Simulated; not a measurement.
`C=[C]([AlH2])[SiH2]O` → `C=[C](O)[AlH2]` + `[SiH2]` at 700 K and 1 bar (silylene formation by 1,1-elimination).

Calculated with an electronic-structure code (gas phase, PBE0-D4/def2-TZVP geometries, no zero-point term in ΔE). CCSD(T)/CBS is the MP2 limit (def2-TZVPP, def2-QZVPP) plus CCSD(T) − MP2 in def2-TZVPP, frozen cores. This one scheme is used for every species. Each species was taken in one conformer, which may not be the lowest.

```tsv
species	CCSD(T)/CBS energy (Eh)	H − E (kJ/mol)	S (J/(mol·K))
`C=[C]([AlH2])[SiH2]O`	-686.59672	295.6	518.1
`C=[C](O)[AlH2]`	-396.25335	224.7	415.2
`[SiH2]`	-290.19011	56.3	240.4
```

H − E and S are ideal-gas, rigid-rotor, harmonic terms from PBE0-D4/def2-TZVP, for one conformer and one mirror image of each species. 1 Eh = 2625.50 kJ/mol, R = 8.31446 J/(mol·K).

Question: By hand: ΔE, ΔH, ΔS and ΔG.

Answer: ΔE = (-396.25335) + (-290.19011) − (-686.59672) = 0.15326 Eh = 402.4 kJ/mol. Δ(H − E) = 224.7 + 56.3 − 295.6 = -14.6, so ΔH = 387.8 kJ/mol. ΔS = 415.2 + 240.4 − 518.1 = 137.5 J/(mol·K). ΔG = 387.8 − 700 × (137.5)/1000 = 291.6 kJ/mol.

Question: By hand: the equilibrium constant, and the temperature at which ΔG would vanish if ΔH and ΔS stayed fixed.

Answer: log₁₀ K = −ΔG/(RT ln 10) = -21.8. ΔG = 0 at ΔH/ΔS = 2820 K, far beyond where these terms or the molecules hold.

The number of gas molecules changes by +1, which sets the sign of ΔS. A doubt of 5 kJ/mol in ΔE shifts log₁₀ K by 0.4 here. Other conformers and mirror images would add mixing entropy, several J/(mol·K) or more a flexible species. Modes under 60 cm⁻¹, often nearly free rotors, make the harmonic entropy too high. These are equilibria of isolated gas molecules and say nothing of rates. Largest T1 diagnostic: 0.014 (customary marks: 0.02 for closed shells, 0.045 for open ones).

Wall times of runs on species here (3 to 12 atoms): CCSD(T)/def2-QZVPP single point, 2.1 s on 2 threads; PBE0-D4/def2-TZVP relaxation (3 runs), 1.3 s to 2.8 min each on 2 to 4 threads; MP2/def2-QZVPP single point (2 runs), 19 to 25 s each on 2 to 4 threads; PBE0-D4/def2-TZVP vibrational analysis (3 runs), 0.9 s to 2.9 min each on 2 to 4 threads. The processor was Arm Neoverse V2 (where recorded). Some hosts were shared with other jobs. The program was a development build.
